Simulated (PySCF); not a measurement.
Molecule: `FC(=C(C#C[C+](C)C)F)F`, [C₇H₆F₃]+.

Geometry (Å), atoms numbered from 1 in this order:
```xyz
16

C    -1.598    1.315   -0.806
C    -1.253    0.024   -0.218
C    -2.251   -1.036   -0.098
C     0.019   -0.200    0.226
C     1.170   -0.364    0.611
C     2.444   -0.639    1.079
F     2.667   -1.824    1.642
C     3.470    0.255    0.983
F     3.315    1.431    0.443
F     4.674    0.050    1.403
H    -0.730    1.871   -1.153
H    -2.341    1.203   -1.596
H    -2.083    1.921   -0.030
H    -2.060   -1.698    0.746
H    -2.187   -1.666   -0.994
H    -3.263   -0.636   -0.072
```

Total charge +1.

Frames of a GFN2-xTB Langevin trajectory at 300 K; GIAO PBE0/pcSseg-1 shieldings in PySCF 2.14.0 with density-fitted response routines, gas phase, non-relativistic; equivalent atoms averaged within each frame.

Shifts are taken against calculated references (same method and geometry level): TMS for ¹³C (186.93 ppm) and ¹H (31.72 ppm); ¹⁹F (170.95 ppm) against CFCl3. The references are static minima.

**Question.** How do the shifts (ppm) fluctuate along the trajectory?

**Answer.** 
```tsv
time (fs)	C2	C5	C8	C4	C6	C1/C3	F10	F9	F7	H11/H12/H13/H14/H15/H16
250	236.4	178.2	178.1	138.6	123.2	38.1	-14.2	-30.0	-161.6	3.48
425	235.0	184.9	183.5	137.5	126.2	39.1	6.5	-31.7	-163.2	3.57
625	226.8	181.2	180.1	140.6	128.6	40.3	-2.8	-26.1	-149.8	3.87
800	231.9	193.1	178.7	130.5	128.8	40.6	-13.9	-40.2	-164.2	3.71
1000	239.4	180.2	182.8	138.8	128.4	45.6	0.2	-8.9	-158.8	4.10
mean of frames	233.9	183.5	180.6	137.2	127.0	40.7	-4.8	-27.4	-159.5	3.75
standard deviation	4.8	5.9	2.4	3.9	2.4	2.9	9.1	11.5	5.8	0.25
```

5 frames give an uncertainty of the mean of about the standard deviation over 2.2 at best, since frames this close in time may not be independent; classical motion lacks zero-point vibration, and the reference would need the same averaging.

Time and hardware: 5 timed runs behind this (PBE0/pcSseg-1 NMR shielding; inputs of 16 atoms) needed 82 to 87 s of wall time each (median 83 s), on one thread of Intel Xeon at 2.5 GHz. The hosts were shared, so the times are rough.
